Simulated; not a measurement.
Start from `[CH3][Ga]([Cl])[SeH]` and change one element to get `[CH3][In]([Cl])[SeH]`.

PBE0-D4/def2-TZVP geometries, multiplicity 1. Each molecule was computed in one conformer, which needn't be the lowest.

Elements past krypton have def2 core potentials. Scalar relativity is left out up to krypton. Spin–orbit coupling is left out; it splits and shifts lone-pair levels of the heavy atoms by tenths of an eV.

| property | `[CH3][Ga]([Cl])[SeH]` |
| --- | --- |
| HOMO energy (B3LYP/def2-TZVPP) / eV | -7.19 |
| HOMO–LUMO gap (PBE0/def2-TZVPP) / eV | 6.41 |
| HOMO energy (PBE0/def2-TZVPP) / eV | -7.44 |
| LUMO energy (PBE/def2-TZVPP) / eV | -1.78 |
| HOMO–LUMO gap (PBE/def2-TZVPP) / eV | 4.52 |
| HOMO–LUMO gap (ωB97M-V/def2-TZVPP) / eV | 10.26 |

(1) Give the same properties after the change, and the shifts. (Estimate.)

## Answers

(1) Computed: 
```csv
property,`[CH3][In]([Cl])[SeH]`,shift
HOMO energy (B3LYP/def2-TZVPP) / eV,-7.08,0.11
HOMO–LUMO gap (PBE0/def2-TZVPP) / eV,5.98,-0.43
HOMO energy (PBE0/def2-TZVPP) / eV,-7.32,0.12
LUMO energy (PBE/def2-TZVPP) / eV,-2.18,-0.40
HOMO–LUMO gap (PBE/def2-TZVPP) / eV,4.02,-0.50
HOMO–LUMO gap (ωB97M-V/def2-TZVPP) / eV,9.68,-0.58
```

With PBE0 the HOMO rises by 0.12 eV and the LUMO falls by 0.32 eV, so the gap narrows by about 0.44 eV. PBE moves the HOMO by 0.11 eV and ωB97M-V by 0.11 eV.

Positive LUMOs are unbound, so they and the gaps depend on the basis.

B3LYP here is the variant with VWN-RPA as its local correlation; programs differ in this.

Wall-clock times of runs on species here (8 atoms): PBE0-D4/def2-TZVPP single point (2 runs), 2.6 to 4 s each; B97M-V/def2-TZVPP single point (2 runs), 5.5 to 11 s each; wB97M-V/def2-TZVPP single point (2 runs), 8 to 14 s each; PBE0-D4/def2-TZVP relaxation (2 runs), 37 to 58 s each; PBE0-D4/def2-TZVP vibrational analysis (2 runs), 1.7 to 2.4 min each. They ran on 4 threads of Arm Neoverse V1 or Intel Xeon Platinum 8488C. The hosts were shared, and the program was a development build.
